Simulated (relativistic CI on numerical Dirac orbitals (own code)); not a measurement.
## Lr XXVI: sensitivity of the levels to the model

Base calculation: Dirac-Coulomb-Breit CI, separate exchange-only KLI orbitals for each configuration, model QED (radiative potential, 1s self-energy scaled to tabulated hydrogen-like ionisation energies), unscaled Slater integrals.

CI space (outside the closed core [Kr] 4d10 4f14): 5s2.5p6.5d10, 5s2.5p6.5d9.5f, 5s2.5p6.5d9.6s, 5s2.5p6.5d9.5g, 5s2.5p5.5d10.5f, 5s2.5p6.5d9.6p, 5s2.5p5.5d10.5g, 5s2.5p6.5d9.6d, 5s.5p6.5d10.5f, 5s2.5p5.5d10.6s. Double excitations out of closed p, d and f shells are left out; levels of such configurations are missing from the list, as are those of other unlisted configurations, and high levels can miss mixing partners.

The lowest level and the first level of each name with at least 55 % of one term (blank where a level has no safe partner in the second run):

```
               Level  Base (cm⁻¹)  Shift (cm⁻¹)
   5s2.5p6.5d10 1S_0            0             0
5s2.5p6.5d9.5f 3P°_0      1251699         -1541
5s2.5p6.5d9.5f 3P°_1      1267501         -1541
5s2.5p6.5d9.5f 3H°_5      1291117         -1537
 5s2.5p6.5d9.6s 3D_3      1303966         -2514
5s2.5p6.5d9.5f 3F°_3      1308922         -1529
 5s2.5p6.5d9.6s 1D_2      1313770         -2481
5s2.5p6.5d9.5f 3H°_6      1316104         -1562
5s2.5p6.5d9.5f 3F°_4      1344011         -1550
5s2.5p6.5d9.5f 3G°_5      1354354         -1550
5s2.5p6.5d9.5f 3D°_1      1389199         -1560
5s2.5p6.5d9.5f 3H°_4      1453814         -1596
 5s2.5p6.5d9.6s 3D_1      1472859         -2279
 5s2.5p6.5d9.6s 3D_2      1479447         -2253
```

At this charge energies of transitions that change n are usually good to better than 1 %, and those within a shell (Δn = 0) to a few per cent.

**Question.** One thing was changed in a second run, which moved the levels as shown. Which?
A. QED terms removed
B. one mean potential for all configurations
C. Breit term removed
D. configuration mixing switched off

**Answer.** B. One mean potential for all configurations. One potential for all configurations removes the relaxation of the orbitals, which moves whole configurations and changes the integrals a little.

LS names give the leading component of a level, which can be under half, so a name can repeat, a term be missing and a line seem to break the LS rules.

Of two timed runs behind this, the shorter took 0.26 s of wall time and the longer 0.69 s, on one thread of Intel Xeon 6975P-C (Granite Rapids). The hosts were shared, so the times are rough.
